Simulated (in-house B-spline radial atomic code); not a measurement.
Whole-atom quantities along the 28-electron series, configuration [Ar] 3d10. Computed with a radial B-spline atomic code at the basis-set limit: non-relativistic Hartree-Fock, average of the configuration, point nuclei.

This level leaves out relativity, spin-orbit splitting included, which matters for heavy ions.

```tsv
ion	Z	E/Z² (Eh)	Σ<r²> (bohr²)	n(0)/Z³ (bohr⁻³)	Lamb diamagnetic shielding (ppm)	repulsion over attraction
Th62+	90	-2.6037	0.51113	0.71713	8910.65	0.066404
Pa63+	91	-2.6077	0.49802	0.71736	9017.17	0.065722
U64+	92	-2.6117	0.48541	0.71758	9123.69	0.065054
Np65+	93	-2.6156	0.47327	0.7178	9230.2	0.064399
Pu66+	94	-2.6195	0.46159	0.71802	9336.72	0.063757
Am67+	95	-2.6232	0.45033	0.71823	9443.23	0.063128
Cm68+	96	-2.6269	0.43948	0.71844	9549.75	0.06251
Bk69+	97	-2.6305	0.42902	0.71864	9656.26	0.061905
Cf70+	98	-2.6341	0.41894	0.71884	9762.78	0.061311
Es71+	99	-2.6376	0.4092	0.71904	9869.29	0.060728
Fm72+	100	-2.641	0.3998	0.71923	9975.81	0.060156
Md73+	101	-2.6443	0.39072	0.71942	10082.3	0.059595
No74+	102	-2.6476	0.38195	0.7196	10188.8	0.059043
Lr75+	103	-2.6508	0.37347	0.71978	10295.3	0.058502
Rf76+	104	-2.654	0.36527	0.71996	10401.9	0.057971
Db77+	105	-2.6571	0.35734	0.72014	10508.4	0.057449
Sg78+	106	-2.6602	0.34967	0.72031	10614.9	0.056936
Bh79+	107	-2.6632	0.34224	0.72048	10721.4	0.056432
```

Q: With what power of Z does the column «Σ<r²> (bohr²)» change over this range?

A: A fit of the logarithm of its size against log Z from Z = 90 to 107 has slope -2.32. Unscreened non-relativistic hydrogenic orbitals would give -2.

Time and hardware: 18 timed runs behind this took 0.03 to 0.05 s of wall time each (median 0.05 s), on one thread (processor not recorded).
